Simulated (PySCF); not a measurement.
## Stretching AtSe

Set-up: PySCF, scalar-relativistic core potentials, basis sets At cc-pVDZ-PP with ECP60, Se cc-pVDZ-PP with ECP10. Energies in eV from At + Se in their ground configurations at the same level. State: ²Π (doublet), unpaired electrons π ↑.

All columns are PBE0. A positive dipole means At(−)Se(+).

```json
{"R (Å)": "2.211", "E (eV)": "-0.763", "μ (D)": "-1.55", "Mulliken charge on At (basis-dependent)": "0.20", "HOMO (eV)": "-5.70", "LUMO (eV)": "-3.82", "Mayer bond order": "1.46", "⟨S²⟩": "0.75"}
{"R (Å)": "2.314", "E (eV)": "-1.487", "μ (D)": "-1.43", "Mulliken charge on At (basis-dependent)": "0.16", "HOMO (eV)": "-5.90", "LUMO (eV)": "-3.98", "Mayer bond order": "1.42", "⟨S²⟩": "0.75"}
{"R (Å)": "2.417", "E (eV)": "-1.865", "μ (D)": "-1.27", "Mulliken charge on At (basis-dependent)": "0.13", "HOMO (eV)": "-6.07", "LUMO (eV)": "-4.13", "Mayer bond order": "1.38", "⟨S²⟩": "0.75"}
{"R (Å)": "2.494", "E (eV)": "-1.991", "μ (D)": "-1.13", "Mulliken charge on At (basis-dependent)": "0.10", "HOMO (eV)": "-6.20", "LUMO (eV)": "-4.22", "Mayer bond order": "1.35", "⟨S²⟩": "0.75"}
{"R (Å)": "2.571", "E (eV)": "-2.020", "μ (D)": "-0.98", "Mulliken charge on At (basis-dependent)": "0.08", "HOMO (eV)": "-6.32", "LUMO (eV)": "-4.31", "Mayer bond order": "1.31", "⟨S²⟩": "0.75"}
{"R (Å)": "2.648", "E (eV)": "-1.979", "μ (D)": "-0.83", "Mulliken charge on At (basis-dependent)": "0.06", "HOMO (eV)": "-6.42", "LUMO (eV)": "-4.38", "Mayer bond order": "1.28", "⟨S²⟩": "0.75"}
{"R (Å)": "2.751", "E (eV)": "-1.847", "μ (D)": "-0.62", "Mulliken charge on At (basis-dependent)": "0.04", "HOMO (eV)": "-6.56", "LUMO (eV)": "-4.47", "Mayer bond order": "1.23", "⟨S²⟩": "0.76"}
{"R (Å)": "2.880", "E (eV)": "-1.608", "μ (D)": "-0.38", "Mulliken charge on At (basis-dependent)": "0.02", "HOMO (eV)": "-6.70", "LUMO (eV)": "-4.55", "Mayer bond order": "1.18", "⟨S²⟩": "0.76"}
{"R (Å)": "3.034", "E (eV)": "-1.272", "μ (D)": "-0.13", "Mulliken charge on At (basis-dependent)": "0.00", "HOMO (eV)": "-6.84", "LUMO (eV)": "-4.60", "Mayer bond order": "1.10", "⟨S²⟩": "0.78"}
{"R (Å)": "3.240", "E (eV)": "-0.833", "μ (D)": "0.13", "Mulliken charge on At (basis-dependent)": "-0.02", "HOMO (eV)": "-6.95", "LUMO (eV)": "-5.01", "Mayer bond order": "0.89", "⟨S²⟩": "0.93"}
```

A fit through these points gives, at Re = 2.560 Å, μ = -1.01 D and dμ/dR = 1.97 D/Å; the reduced mass is 57.89 u.

Problem. How strong is the fundamental in the double-harmonic approximation, I = 42.26·(dμ/dR)²/μred km/mol?

Solution. I = 42.26·(1.97)²/57.89 = 2.83 km/mol at PBE0.

⟨S²⟩ of the unrestricted solution departs from its pure value on part of the curve, where spin states mix. These are scalar-relativistic numbers at best; spin–orbit coupling would shift them, the dissociation energy most. The state was picked by a PBE0 search and need not be the measured ground state.
